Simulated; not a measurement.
The structure below was handed to an optimiser as a first guess. [boroxine]+ (intended: bonds 3 B–H, 6 B–O), positions of B1 and O4 exchanged.

```xyz
9

B      0.6256    -1.1817    -0.2525
O     -1.3419     0.0258     0.2152
B     -0.7161    -1.1581    -0.0254
O     -0.6266     1.1813     0.2491
B      1.3407    -0.0242    -0.2335
O      0.7145     1.1549     0.0252
H     -1.1603     2.1966     0.4779
H     -1.3296    -2.1531    -0.0281
H      2.4938    -0.0415    -0.4278
```
Charge +1, spin multiplicity 2.

Task: What does the optimisation end at, by PBE0/def2-TZVP, unrestricted as run?

Result: After 32 energy evaluations the energy has fallen by 226.3 kcal/mol and it rearranges. Against the start: No longer counted as bonds: O2–O4 (1.36 → 2.59 Å). Newly counted as bonds: B1–O2 (2.36 → 1.40 Å), B1–O4 (2.72 → 1.63 Å), O4–H7 (1.17 → 0.98 Å). The end point (C1): minimum.

Final geometry:
```xyz
9

B     -0.1034    -0.1749     0.2858
O     -1.1716    -0.7219     1.0093
B     -1.2161    -1.5665     0.0096
O     -0.3586     1.2585    -0.4420
B      1.4997     0.2498     0.0317
O      1.0969     1.4416    -0.5485
H     -0.6860     2.0329     0.0626
H     -1.7085    -2.5027    -0.5096
H      2.6477    -0.0170     0.1013
```

Another start of this set ends 141.1 kcal/mol lower at this level (the intended structure, bonds 3 B–H, 6 B–O; C2v). At the end point <S²> = 0.76. Bonds are judged by distance (1.2 times the sum of covalent radii, 1.32 for bridging hydrogen, 1.5 where pieces are held stiffly; atoms across a flat four-ring of two O, N, S or halogen bridges, and doubly bridged s-block atoms, are not joined).
